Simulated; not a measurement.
The numbers below are computed, except where a source is named.
Problem. Es+, 98 electrons, occupied as [Hg] 5f11 6p5 7s2 (not the ground configuration). Code: a radial shooting solver on a logarithmic mesh with Libxc functionals. Model: scalar-relativistic Kohn-Sham, PBEsol, spin-unpolarised, spherical densities, finite nucleus; Fermi nuclear charge, rms radius 5.85 fm (estimated from 0.836 A^(1/3) + 0.57 fm). Some entries of the table are withheld. Estimate them.

orbital,occ.,eigenvalue (eV),<1/r> (bohr^-1)
1s,2,(1),140.8
2s,2,-26751.08,33.24
2p,6,-21611.16,26.56
3s,2,-6917.006,12.16
3p,6,(2),10.31
3d,10,-4429.372,9.473
4s,2,-1842.103,5.331
4p,6,-1385.061,4.592
4d,10,-972.1174,4.143
4f,14,-551.6825,3.805
5s,2,-429.3345,2.463
5p,6,-283.0866,2.096
5d,10,-142.5227,1.757
6s,2,-68.9924,1.044
6p,5,-35.0334,0.8058
5f,11,-15.4700,1.189
7s,2,-10.9273,0.3736

Solution. 
(1) 1s eigenvalue (eV): -138955.2
(2) 3p eigenvalue (eV): -5513.874

Time and hardware: the calculation behind this took 0.24 s of wall time on one thread (processor not recorded).
